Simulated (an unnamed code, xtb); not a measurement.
## CHFGaGe−: which of two structures lies lower

We compare a, a singlet given by its coordinates, with b, a singlet given by its coordinates. Both are isolated ions in the gas phase, relaxed with PBE0-D3(BJ)/def2-SVPD.

a (Å):

```yaml
atoms:
  - { symbol: C, position_ang: [1.0016, -0.4095, 1.1021] }
  - { symbol: F, position_ang: [-1.6508, 0.1214, -0.0180] }
  - { symbol: Ga, position_ang: [-0.1683, -0.7733, -0.7832] }
  - { symbol: Ge, position_ang: [2.6238, -1.0318, 1.0929] }
  - { symbol: H, position_ang: [0.1368, 0.1047, 1.5308] }
```

Close contacts (Å): C1–Ga3 2.25, C1–Ge4 1.74, F2–Ga3 1.89, C1–H5 1.09.

b (Å):

```xyz
5

C     0.1577   -0.1568    0.5201
F    -2.7594   -0.2092   -0.7059
Ga   -1.1231   -1.1483   -0.9097
Ge   -0.7902    1.0967    1.2908
H     1.1057   -0.6888    0.4133
```

Close contacts (Å): C1–Ga3 2.16, C1–Ge4 1.75, F2–Ga3 1.90, C1–H5 1.09.

Q: Estimate E(b) − E(a) at the level CCSD(T)/def2-SVPD + ΔMP2/def2-TZVPPD.

A: Too close to call at this level: CCSD(T)/def2-SVPD + ΔMP2/def2-TZVPPD gives E(b) − E(a) = −0.96 kcal/mol.

How the difference moves with the method:

```json
{"level": "PBE0-D3(BJ)/def2-SVPD", "geometry": "PBE0-D3(BJ)/def2-SVPD", "E(b) − E(a) (kcal/mol)": "−1.78", "departure from the last row (kcal/mol)": "−0.82", "job, with rough time for the two": "optimisation, 62 s"}
{"level": "HF/def2-SVPD", "geometry": "PBE0-D3(BJ)/def2-SVPD", "E(b) − E(a) (kcal/mol)": "−2.70", "departure from the last row (kcal/mol)": "−1.73", "job, with rough time for the two": "part of the CCSD(T) run"}
{"level": "MP2/def2-SVPD", "geometry": "PBE0-D3(BJ)/def2-SVPD", "E(b) − E(a) (kcal/mol)": "−0.65", "departure from the last row (kcal/mol)": "+0.31", "job, with rough time for the two": "part of the CCSD(T) run"}
{"level": "CCSD(T)/def2-SVPD", "geometry": "PBE0-D3(BJ)/def2-SVPD", "E(b) − E(a) (kcal/mol)": "−1.00", "departure from the last row (kcal/mol)": "−0.04", "job, with rough time for the two": "single point"}
{"level": "CCSD(T)/def2-SVPD + ΔMP2/def2-TZVPPD", "geometry": "PBE0-D3(BJ)/def2-SVPD", "E(b) − E(a) (kcal/mol)": "−0.96", "departure from the last row (kcal/mol)": "", "job, with rough time for the two": "single point, 70 s"}
```

The largest departure from CCSD(T)/def2-SVPD + ΔMP2/def2-TZVPPD is that of HF/def2-SVPD, 1.73 kcal/mol. Levels run at GFN2-xTB geometries aren't shown. The last row adds to CCSD(T) the change of the MP2 difference between the two basis sets, here +0.04 kcal/mol.

With harmonic frequencies from PBE0-D3(BJ)/def2-SVPD (ideal gas, rigid rotor, one conformer each, 298.15 K, 1 atm): on the last row, ΔE + ΔZPE = −0.90, ΔH = −0.94, ΔG = −0.84 kcal/mol.

The T1 diagnostic of structures a and b is large, so the coupled-cluster value is less sure. The correlated steps freeze 20 core orbitals; the filled d shell of Ga and Ge is correlated, in a basis made for valence electrons. Codes used: unnamed code; the last row on 2 threads of Arm Neoverse V1 on a shared host.
